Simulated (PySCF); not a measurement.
A species of formula C4H12NPSi has this rotational fingerprint, computed with CAM-B3LYP/def2-SVPD in PySCF (dipole) on a GFN2-xTB geometry, gas phase:

```
Rotational constants : A = 2655, B = 905.8, C = 707.5 MHz
Dipole components    : |μa| = 1.45 D, |μb| = 0.56 D, |μc| = 0.56 D
Inertial defect      : -33.98 u·Å²
κ                    : -0.80
```

Question: Which structure is it? (One computed conformer of each.)
A. `[CH3:1][CH:2]([CH3:3])/[CH:4]=[N:5]/[SiH2:6][PH2:7]` with C1–C2–C4–N5 -105°, C4–N5–Si6–P7 -108°, N5–Si6–P7–H 93° and -174°
B. `[CH3:1][N:2]([SiH2:3][PH2:4])[CH:5]1[CH2:6][CH2:7]1` with C1–N2–Si3–P4 23°, N2–Si3–P4–H 173° and -95°, C1–N2–C5–C6 63°
C. `[CH2:1]=[CH:2][CH2:3][N:4]([CH3:5])[SiH2:6][PH2:7]` with C1–C2–C3–N4 -121°, C2–C3–N4–C5 -80°, C3–N4–Si6–P7 31°, N4–Si6–P7–H -96° and 171°
D. `[CH3:1][CH2:2][CH2:3]/[CH:4]=[N:5]/[SiH2:6][PH2:7]` with C1–C2–C3–C4 66°, C2–C3–C4–N5 -111°, C4–N5–Si6–P7 -97°, N5–Si6–P7–H -61° and -154°

Answer: D. It is CCC/C=N/[SiH2]P, an asymmetric top, point group C1. The candidates at the same level (rigid rotor, commonest isotopes):

```json
{"SMILES": "CN([SiH2]P)C1CC1", "A (MHz)": "4510", "B (MHz)": "867.2", "C (MHz)": "781.4", "μa (D)": "0.91", "μb (D)": "0.03", "μc (D)": "0.53", "Δ (u·Å²)": "-48.07", "point group": "C1", "rotor": "near-prolate asymmetric top"}
{"SMILES": "CC(C)/C=N/[SiH2]P", "A (MHz)": "3663", "B (MHz)": "700.5", "C (MHz)": "611.0", "μa (D)": "1.66", "μb (D)": "0.31", "μc (D)": "1.42", "Δ (u·Å²)": "-32.33", "point group": "C1", "rotor": "near-prolate asymmetric top"}
{"SMILES": "CCC/C=N/[SiH2]P", "A (MHz)": "2655", "B (MHz)": "905.8", "C (MHz)": "707.5", "μa (D)": "1.45", "μb (D)": "0.56", "μc (D)": "0.56", "Δ (u·Å²)": "-33.98", "point group": "C1", "rotor": "asymmetric top"}
{"SMILES": "C=CCN(C)[SiH2]P", "A (MHz)": "1900", "B (MHz)": "1425", "C (MHz)": "926.3", "μa (D)": "1.08", "μb (D)": "0.26", "μc (D)": "0.51", "Δ (u·Å²)": "-74.99", "point group": "C1", "rotor": "asymmetric top"}
```

`CN([SiH2]P)C1CC1` has A 70 % too high; `C=CCN(C)[SiH2]P` has B 57 % too high; `CC(C)/C=N/[SiH2]P` has A 38 % too high. No structure here is proved a minimum.

Run times: 4 timed runs behind this (TDDFT CAM-B3LYP/def2-SVPD; inputs of 19 atoms) needed 60 s to 1.9 min of wall time each, on one thread of Arm Neoverse N1 or Arm Neoverse V1. The hosts were shared, so the times are rough.
